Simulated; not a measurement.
The neptunium ion Np+, configuration [Rn] 5f4 6d1 7s1.

Method: scalar-relativistic Kohn-Sham, SCAN, spin-unpolarised, spherical densities, finite nucleus; meta-GGA in the generalised Kohn-Sham scheme; Fermi nuclear charge, rms radius 5.7436 fm; computed with a radial shooting solver on a logarithmic mesh with Libxc functionals.

Energy parts (eV):
part                       energy
total                  -782391.27
kinetic                 923110.14
electron-nucleus      -1982472.29
Hartree                 290096.03
exchange-correlation    -13125.16

Orbitals (lengths in bohr, moments of r in powers of bohr; <r^-3> diverges for s and p1/2):
orbital  occ.  eigenvalue (eV)   <1/r>  <r^-3>
1s          2        -119159.4   125.0       -
2s          2        -22416.43   29.50       -
2p          6        -18561.69   24.49   49770
3s          2        -5702.186   10.87       -
3p          6        -4630.446   9.464   12130
3d         10        -3710.866   8.760    1332
4s          2        -1476.614   4.741       -
4p          6        -1125.334   4.167    3208
4d         10        -774.6720   3.762   322.4
4f         14        -406.2889   3.417   72.21
5s          2        -335.8409   2.138       -
5p          6        -226.9311   1.847   761.7
5d         10        -112.2944   1.537   63.05
5f          4         -10.3150  0.9628   6.217
6s          2         -56.4386  0.9159       -
6p          6         -30.4152  0.7234   120.7
6d          1          -7.8830  0.4411   4.529
7s          1          -9.4953  0.3445       -

The highest occupied level is 6d at -7.883 eV. The density falls to 0.001 e/bohr^3 at r = 4.73 bohr. For comparison, the ionisation energy in NIST's Atomic Spectra Database is 11.5 eV (semi-empirical). In exact Kohn-Sham theory the highest level is minus the ionisation energy, but local and semilocal functionals leave it too shallow, through self-interaction and a potential that decays too fast; potentials with the right tail come closer.

Run on one thread of a shared host, so times are rough (Intel(R) Xeon(R) Platinum 8259CL CPU @ 2.50GHz): 0.29 s of CPU time, 0.29 s wall, 12 iterations on 2398 mesh points.

Beside tabulated values, note that spin-unpolarised runs miss the spin-polarisation part of the exchange energy of open shells, and scalar-relativistic runs lack spin-orbit coupling.

Empty levels of this run are not shown, since the potential may be unsettled where no density lies.
